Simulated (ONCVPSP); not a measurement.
Pseudopotential generation for neodymium: ONCV, PBE, scalar-relativistic.

neodymium, optimised norm-conserving Vanderbilt (ONCV), made with ONCVPSP 4.0.1 (PBE, scalar-relativistic). Core [Kr] 4d10, reference 4f3.5 5s2 5p6 5d0.5 6s2. Waves: 5s+6s: rc 2.60 bohr, ncon 4, nbas 8, qcut 5.1 1/bohr, 2 projectors; 5p: rc 2.10 bohr, ncon 5, nbas 9, qcut 6.3 1/bohr, 2 projectors, debl 1.9 Ha; 5d: rc 3.10 bohr, ncon 3, nbas 8, qcut 5.1 1/bohr, 1 projector; 4f: rc 0.80 bohr, ncon 4, nbas 9, qcut 15.8 1/bohr, 2 projectors, debl 2.3 Ha. Local part: polynomial inside 0.80 bohr (lpopt 2, dvloc0 0 Ha). Core correction: polynomial model core, fcfact 0.55.

All-electron outer shells of the reference configuration (PBE, scalar-relativistic, ld1.x):

```tsv
shell	level (eV)	outermost node (bohr)	outermost maximum (bohr)
4d	-119.71	0.29	0.62
5s	-42.04	0.72	1.31
5p	-23.36	0.77	1.48
4f	-4.16	–	0.66
6s	-3.70	1.76	3.69
5d	-2.41	0.88	2.16
```

Results:

```json
{
  "Cutoffs needed": "327 Ha and 546 Ha (the cutoffs (Ha) at which the residual kinetic energy of the hardest occupied pseudo-wave falls to 1 and 0.1 mHa per electron)",
  "Ghost test": "ghosts flagged at negative energy: s at -134.2 eV; GHOST(+) flagged for p at 59.8 eV; a true bound ghost makes a file unfit for plane-wave use",
  "Configuration tests": "tests left out (the all-electron energies of this program are off by 10 to 40 meV for near-neutral 4f atoms)",
  "rms error of d²Exc/dni dnj": "9.15 mHa without and 1.70 mHa with the model core"
}
```

Generation and tests took about 7 s on one core of a shared server CPU.
